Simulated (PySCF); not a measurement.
Species: C8H12O3.
Numbering: `[CH2:1]=[C:2]1[C@@H:3]([C:4](=[O:5])[O:6][CH3:7])[CH2:8][C@@H:9]1[O:10][CH3:11]` (hydrogens: H12, H13 on C1; H14 on C3; H15, H16, H17 on C7; H18, H19 on C8; H20 on C9; H21, H22, H23 on C11)

Computed, not measured: PBE0-D3(BJ)/def2-SVP geometry optimisation, gas phase in PySCF.

(1) List the bond lengths, angles and torsions at this level.

## Answers

(1) 
```json
{"bond": "C1=C2", "length (bohr)": "2.508", "order": "double"}
{"bond": "C2–C3", "length (bohr)": "2.882", "order": "single"}
{"bond": "C3–C4", "length (bohr)": "2.849", "order": "single"}
{"bond": "C4=O5", "length (bohr)": "2.275", "order": "double"}
{"bond": "C4–O6", "length (bohr)": "2.524", "order": "single"}
{"bond": "O6–C7", "length (bohr)": "2.677", "order": "single"}
{"bond": "C3–C8", "length (bohr)": "2.917", "order": "single"}
{"bond": "C8–C9", "length (bohr)": "2.935", "order": "single"}
{"bond": "C9–O10", "length (bohr)": "2.616", "order": "single"}
{"bond": "O10–C11", "length (bohr)": "2.638", "order": "single"}
{"bond": "C2–C9", "length (bohr)": "2.844", "order": "single"}
{"bond": "C1–H12", "length (bohr)": "2.065", "order": "single"}
{"bond": "C1–H13", "length (bohr)": "2.066", "order": "single"}
{"bond": "C3–H14", "length (bohr)": "2.077", "order": "single"}
{"bond": "C7–H15, C7–H16, C7–H17", "length (bohr)": "2.076", "order": "single"}
{"bond": "C8–H18", "length (bohr)": "2.074", "order": "single"}
{"bond": "C8–H19", "length (bohr)": "2.076", "order": "single"}
{"bond": "C9–H20", "length (bohr)": "2.100", "order": "single"}
{"bond": "C11–H21, C11–H23", "length (bohr)": "2.084", "order": "single"}
{"bond": "C11–H22", "length (bohr)": "2.094", "order": "single"}
```

Bonds in one row agree within 0.02 bohr and their mean is given. Orders are formal, as drawn. A selection of angles:
```json
{"angle": "C1–C2–C3", "degrees": "134.1"}
{"angle": "C1–C2–C9", "degrees": "133.9"}
{"angle": "C3–C2–C9", "degrees": "91.2"}
{"angle": "C2–C3–C4", "degrees": "111.3"}
{"angle": "C2–C3–C8", "degrees": "87.5"}
{"angle": "C4–C3–C8", "degrees": "113.5"}
{"angle": "C3–C4–O5", "degrees": "125.3"}
{"angle": "C3–C4–O6", "degrees": "111.1"}
{"angle": "O5–C4–O6", "degrees": "123.5"}
{"angle": "C4–O6–C7", "degrees": "115.9"}
{"angle": "C3–C8–C9", "degrees": "88.7"}
{"angle": "C8–C9–O10", "degrees": "120.2"}
{"angle": "C2–C9–C8", "degrees": "87.9"}
{"angle": "C2–C9–O10", "degrees": "115.6"}
{"angle": "C9–O10–C11", "degrees": "113.5"}
```

Dihedral angles: C1–C2–C3–C4 92° (anticlinal); C2–C3–C4–O5 85° (synclinal); C3–C4–O6–C7 176° (antiperiplanar); C2–C3–C8–C9 -16° (synperiplanar); C3–C8–C9–O10 135° (anticlinal); C8–C9–O10–C11 79° (synclinal); C1–C2–C9–C8 154° (antiperiplanar).

The 4-membered ring C2–C3–C8–C9 has internal angles of 87.5° to 91.2°; it is puckered, 0.11 Å rms from its mean plane, widest ring torsion 16°. O6 (ester single-bonded oxygen) is bent (angle 115.9°). The C–O distances run from 1.204 Å (C4=O5, drawn double) to 1.417 Å (O6–C7, drawn single), a spread of 0.213 Å. O10 (ether oxygen) is bent (angle 113.5°). Of the pairs four or more bonds apart, O5···H18 is among the closest relative to their van der Waals radii: 2.60 Å, 95 % of the sum of Bondi's values. The 6 C–C bonds span 1.327 Å (C1=C2, drawn double) to 1.553 Å (C8–C9, drawn single), a spread of 0.226 Å.

Point group: C1 (no symmetry element, even within 0.4 Å). No frequency check. The numbers are those of one conformer.

Timing: the PBE0-D3(BJ)/def2-SVP geometry optimisation behind this (23 atoms in its input) took 4.9 min (wall time) on one thread (processor not recorded).
